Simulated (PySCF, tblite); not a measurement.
Isomers of [C7H11N]- (charge -1 and doublet state), one GFN2-xTB conformer each. Single-point energies are computed at B3LYP/pcH-1 (PySCF, gas phase, no added dispersion term), electronic only. GFN2-xTB treats the open shell by occupation alone, and not every SCF solution was tested for stability.

| SMILES | GFN2-xTB relative energy (kJ/mol) |
| --- | --- |
| C[C-]1[CH][C@@]2(N)C[C@H]2C1 | 110.5 |
| C=C(C)[C@H]1C[CH][N-]C1 | 0.0 |
| CN[C@@]12[CH-][CH]C[C@@H]1C2 | 125.6 |

Conformers: `[CH3:1][C-:2]1[CH:3][C@@:4]2([NH2:5])[CH2:6][C@H:7]2[CH2:8]1` (charge -1 and doublet state) with C3–C4–N5–H -55° and 59°, C1–C2–C3–C4 -163°, C2–C3–C4–N5 159°, C3–C4–C6–C7 94°, C4–C6–C7–C8 -96°; `[CH2:1]=[C:2]([CH3:3])[C@H:4]1[CH2:5][CH:6][N-:7][CH2:8]1` (charge -1 and doublet state) with C1–C2–C4–C5 125°, C2–C4–C5–C6 158°, C4–C5–C6–N7 -20°, C5–C6–N7–C8 -4°, C6–N7–C8–C4 26°; `[CH3:1][NH:2][C@@:3]12[CH-:4][CH:5][CH2:6][C@@H:7]1[CH2:8]2` (charge -1 and doublet state) with C1–N2–C3–C4 74°, N2–C3–C4–C5 159°, C3–C4–C5–C6 -24°, C4–C5–C6–C7 21°, C5–C6–C7–C8 56°.

Q: What does B3LYP/pcH-1 give for the same structures?

A: 
| SMILES | B3LYP/pcH-1 E (Eh) | B3LYP/pcH-1 (kJ/mol) | GFN2-xTB (kJ/mol) | point group |
| --- | --- | --- | --- | --- |
| C=C(C)[C@H]1C[CH][N-]C1 | -328.05852 | 0.0 | 0.0 | C1 |
| C[C-]1[CH][C@@]2(N)C[C@H]2C1 | -328.03254 | 68.2 | 110.5 | C1 |
| CN[C@@]12[CH-][CH]C[C@@H]1C2 | -328.01610 | 111.4 | 125.6 | C1 |

Both levels put the same isomer lowest; measured from each level's own lowest isomer, the values differ by up to 42.3 kJ/mol (C[C-]1[CH][C@@]2(N)C[C@H]2C1: 110.5 against 68.2). As drawn, the highest has a three-membered ring and an N–H bond, which the lowest lacks.

Q: What happens when harmonic zero-point energies from GFN2-xTB frequencies are added?

A: 
| SMILES | ZPE (kJ/mol) | electronic (kJ/mol) | with ZPE (kJ/mol) |
| --- | --- | --- | --- |
| C=C(C)[C@H]1C[CH][N-]C1 | 411.6 | 0.0 | 0.0 |
| C[C-]1[CH][C@@]2(N)C[C@H]2C1 | 411.1 | 68.2 | 67.7 |
| CN[C@@]12[CH-][CH]C[C@@H]1C2 | 411.4 | 111.4 | 111.2 |

The zero-point energies span 0.5 kJ/mol. The order is unchanged.

Wall time of the runs with 19 atoms in the input: PySCF (3 runs), 1.8 to 2.5 min each. They ran on one thread of various AMD EPYC and Arm Neoverse processors. The times give a sense of scale. The hosts were shared with other jobs.
